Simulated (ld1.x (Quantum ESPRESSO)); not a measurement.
**Building the ultrasoft potential for cobalt (PBE, scalar-relativistic).**

ld1.x (Quantum ESPRESSO) 7.5 input, shortened:

```
&input
   title='Co', zed=27., rel=1, dft='PBE', iswitch=3,
   config='[Ar] 3d7 4s1 4p0'
 /
 &inputp
   pseudotype=3, tm=.true., lloc=-2, rcloc=1.20,
   nlcc=.true., new_core_ps=.true., rcore=0.70
 /
6
4S  1  0   1.00   0.00  0.80  0.85  0.0
4S  1  0   0.00   1.55  0.80  0.85  0.0
4P  2  1   0.00   0.00  1.85  2.40  0.0
4P  2  1   0.00   0.20  1.85  2.40  0.0
3D  3  2   7.00   0.00  0.60  0.80  0.0
3D  3  2   0.00  -0.45  0.60  0.80  0.0
 &test
   configts(1)='3d7 4s1 4p0'
 /
```

All-electron outer shells of the reference configuration (PBE, scalar-relativistic, ld1.x):

| shell | level (eV) | outermost node (bohr) | outermost maximum (bohr) |
| --- | --- | --- | --- |
| 3p | -74.47 | 0.28 | 0.68 |
| 3d | -16.96 | – | 0.66 |
| 4s | -12.76 | 0.96 | 2.21 |
| 4p | -7.47 | 1.04 | 2.76 |

Question: Does the generator finish with these settings?

Answer: No. ld1.x (Quantum ESPRESSO) 7.5 stopped with "run_pseudo: Errors in PS-KS equation": the pseudo-atom solver did not find the valence states with the expected number of nodes, which is the usual sign of a ghost state. The 4s radius of 0.80 bohr lies inside the outermost node of the all-electron wave at 0.96 bohr. Before that it printed "Warning: n=1, l=0 expected 0 nodes, found 1".

The run behind this lasted 0.63 s of wall time on one thread (processor not recorded).
